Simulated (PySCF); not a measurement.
Precursor series Hf F-OCH3. All species are isolated molecules in the gas phase. One relaxed conformer stands for each flexible species; it need not be the lowest.

Calculation: B3LYP-D3(BJ)/def2-TZVP // r2SCAN-D4/def2-SVP run with PySCF. B3LYP has the VWN-RPA correlation part, as in Gaussian. 

```csv
species,HOMO (eV),LUMO (eV)
0 of 4 F replaced by OCH3 ([Hf(F)4]),-11.86,-1.32
1 of 4 F replaced by OCH3 ([Hf(F)3(OCH3)]),-8.86,[?]
2 of 4 F replaced by OCH3 ([Hf(F)2(OCH3)2]),[?],-0.55
3 of 4 F replaced by OCH3 ([Hf(F)(OCH3)3]),-7.62,-0.28
```

### Question
Complete the blanks.

### Answer

- 1 of 4 F replaced by OCH3 ([Hf(F)3(OCH3)]), LUMO (eV): -0.87
- 2 of 4 F replaced by OCH3 ([Hf(F)2(OCH3)2]), HOMO (eV): -8.17
